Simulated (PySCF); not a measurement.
C₄H₇O₂, doublet, at a GFN2-xTB geometry; PySCF with M062X/6-31G.

A correct input:

PySCF was given this input:
```python
from pyscf import gto, scf, dft

mol = gto.Mole()
mol.atom = '''
    C     0.598971    1.248852    0.159554
    C     1.405710    0.041866   -0.185602
    O     0.639988   -1.019552   -0.716139
    C    -0.523151   -1.232034    0.047155
    C    -1.391767    0.026453    0.034788
    O    -0.697467    1.124086    0.588269
    H     1.089598    2.094332    0.609084
    H     1.949972   -0.325399    0.714428
    H     2.155987    0.288091   -0.943102
    H    -1.050013   -2.068484   -0.413407
    H    -0.259348   -1.488253    1.084960
    H    -1.672729    0.255791   -1.002563
    H    -2.292214   -0.103174    0.638182
'''
mol.basis = '6-31g'
mol.charge = 0
mol.spin = 1
mol.verbose = 5
mol.build()

mf = dft.UKS(mol)
mf.xc = 'm062x'
mf.kernel()
mf.analyze()
```

It converges to -306.75653 Eh.

Edit:
```diff
 mf.xc = 'm062x'
+mf.max_cycles = 200
+mf.conv_tol = 1e-2
 mf.kernel()
```

What happens when this is run?

mf.max_cycles is no attribute (max_cycle is), and conv_tol is loose. The run ends without an error, but with the wrong result: -306.75637 Eh against -306.75653 Eh for the correct input (0.103 kcal/mol).

Edit:
```diff
 mol.atom = '''
-    C     0.598971    1.248852    0.159554
-    C     1.405710    0.041866   -0.185602
-    O     0.639988   -1.019552   -0.716139
-    C    -0.523151   -1.232034    0.047155
-    C    -1.391767    0.026453    0.034788
-    O    -0.697467    1.124086    0.588269
-    H     1.089598    2.094332    0.609084
-    H     1.949972   -0.325399    0.714428
-    H     2.155987    0.288091   -0.943102
-    H    -1.050013   -2.068484   -0.413407
-    H    -0.259348   -1.488253    1.084960
-    H    -1.672729    0.255791   -1.002563
-    H    -2.292214   -0.103174    0.638182
+C     0.59897094    1.24885200    0.15955364
+C     1.40570993    0.04186595   -0.18560161
+O     0.63998807   -1.01955157   -0.71613892
+C    -0.52315057   -1.23203372    0.04715519
+C    -1,39176690    0.02645311    0.03478837
+O    -0.69746739    1.12408553    0.58826941
+H     1.08959805    2.09433224    0.60908430
+H     1.94997237   -0.32539905    0.71442836
+H     2.15598712    0.28809110   -0.94310172
+H    -1.05001334   -2.06848449   -0.41340662
+H    -0.25934805   -1.48825256    1.08495960
+H    -1.67272853    0.25579124   -1.00256336
+H    -2.29221360   -0.10317418    0.63818200
 '''
```

What does the program do after this edit?

A coordinate of atom 5 has a decimal comma. The run doesn't converge: `SCF not converged.`.

Edit:
```diff
 '''
-mol.basis = '6-31g'
+mol.basis = '6-331g'
 mol.charge = 0
```

What does the program do after this edit?

The basis name is misspelt as 6-331g. The program stops before any SCF cycle: `pyscf.lib.exceptions.BasisNotFoundError: 6-331g`.
